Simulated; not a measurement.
Cost and result up the ladder for closo-1,6-C2B7 (C₂H₉B₇) (18 atoms). Total charge 0; singlet. Geometry: r2SCAN-D4/def2-SVP.

```xyz
18

B     0.6230   -1.2433    0.4086
B    -0.9311    0.3522   -1.0489
B     0.9278   -0.2960   -1.0778
B     1.5751    0.1858    0.4356
B     0.1588    0.4185    1.3786
B    -1.2291   -0.6064    0.4506
B     0.4613    1.3735   -0.1032
C    -0.4130   -1.1500   -0.8230
C    -1.0096    0.9856    0.4237
H     0.9759   -2.3153    0.8114
H    -1.6132    0.6979   -1.9677
H    -0.7309   -1.9966   -1.4292
H    -1.7654    1.7060    0.7322
H     1.5661   -0.4709   -2.0768
H     2.7212    0.3205    0.7533
H     0.1432    0.6651    2.5512
H    -2.1909   -1.1451    0.9130
H     0.7308    2.5186   -0.3317
```

The program on 4 threads of Intel Xeon Platinum 8375C on a shared host. Times are rough, and most runs start from the orbitals of an earlier one. PBE0-D4/def2-TZVP serves as the yardstick here, not as an exact answer. Differences are given only for rows in sets of like size (and for xTB, whose basis is part of the method), since another set adds its own error. Binding counts from free atoms at the same level (B doublet, C triplet, H doublet; other spins of the atoms weren't run), without zero-point energy or a counterpoise term.

HSE06 is defined as in plane-wave codes, on full-range PBE exchange. Correlated methods freeze 9 core orbitals. The rows differ in basis, and correlated rows in double-zeta sets carry the largest basis error.

Correlated methods converge slowly with the basis, most of all in double-zeta sets.

```json
{"level": "HF/STO-3G", "functions": "54", "wall time": "0.55 s"}
{"level": "PBE-D4/def2-SVP", "functions": "171", "wall time": "2.6 s"}
{"level": "PBE0-D4/def2-SVP", "functions": "171", "wall time": "4.1 s"}
{"level": "BLYP-D4/def2-TZVP", "functions": "333", "wall time": "8 s"}
{"level": "PBE-D4/def2-TZVP (with forces)", "functions": "333", "wall time": "8.5 s"}
{"level": "HSE06-D4/def2-TZVP", "functions": "333", "wall time": "12 s"}
{"level": "BHLYP-D4/def2-TZVP", "functions": "333", "wall time": "12 s"}
{"level": "r2SCAN-D4/def2-TZVP", "functions": "333", "wall time": "12 s"}
{"level": "PBE0-D4/def2-TZVP", "functions": "333", "wall time": "13 s"}
{"level": "MP2/def2-TZVP", "functions": "333", "wall time": "15 s"}
{"level": "CCSD(T)/def2-SVP", "functions": "171", "wall time": "45 s"}
```

Estimate what each level gives for the binding energy per atom (eV).


```
                         level  binding energy per atom (eV)  difference from PBE0-D4/def2-TZVP (eV)
                     HF/STO-3G                          4.63                                       –
               PBE-D4/def2-SVP                          4.61                                       –
              PBE0-D4/def2-SVP                          4.59                                       –
             BLYP-D4/def2-TZVP                          4.34                                   -0.17
PBE-D4/def2-TZVP (with forces)                          4.55                                    0.04
            HSE06-D4/def2-TZVP                          4.51                                    0.00
            BHLYP-D4/def2-TZVP                          4.30                                   -0.21
           r2SCAN-D4/def2-TZVP                          4.49                                   -0.02
             PBE0-D4/def2-TZVP                          4.51                                    0.00
                 MP2/def2-TZVP                          4.40                                   -0.11
              CCSD(T)/def2-SVP                          4.25                                       –
```
